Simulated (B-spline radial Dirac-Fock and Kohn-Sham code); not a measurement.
Energy-loss ionisation edge O2 (5p1/2) of Db

System: the Db atom, configuration 1s2 2s2 2p6 3s2 3p6 3d10 4s2 4p6 4d10 4f14 5s2 5p6 5d10 5f14 6s2 6p6 6d3 7s2 (predicted ground configuration). The computed values come from a radial B-spline solver: the first Born approximation with generalised oscillator strengths from a Dirac-Hartree-Slater potential (longitudinal and transverse terms; continuum final states only, so no white lines or fine structure). The edge is taken at 473.0 eV (orbital energy of the model).

Generalised oscillator strength df/dE of the whole subshell in 10⁻³ per eV, against momentum transfer:

```
q (1/a₀)  1 eV above  3 eV above  10 eV above  150 eV above
  0.0400       0.763       0.771        0.770         0.333
  0.0695       0.764       0.772        0.771         0.333
   0.121       0.766       0.774        0.774         0.334
   0.210       0.773       0.782        0.782         0.338
   0.365       0.794       0.803        0.807         0.348
   0.634       0.857       0.865        0.879         0.380
    1.10        1.03        1.04         1.08         0.491
    1.91        1.41        1.43         1.57         0.918
    3.33        1.67        1.72         2.04          2.33
    5.78       0.765       0.801         1.04          3.00
    10.0      0.0525      0.0552       0.0771         0.497
    17.5     0.00173     0.00178      0.00204       0.00575
    30.3    3.66e-05    4.14e-05     8.46e-05      0.000316
```

As q goes to zero the values tend to the optical oscillator strength. At 150 eV above the edge the largest value on this grid is at q = 5.78 per a₀; a free electron at rest would take up the loss of 623 eV at q = 6.77 per a₀, where the Bethe ridge forms once the loss is well above the edge energy.
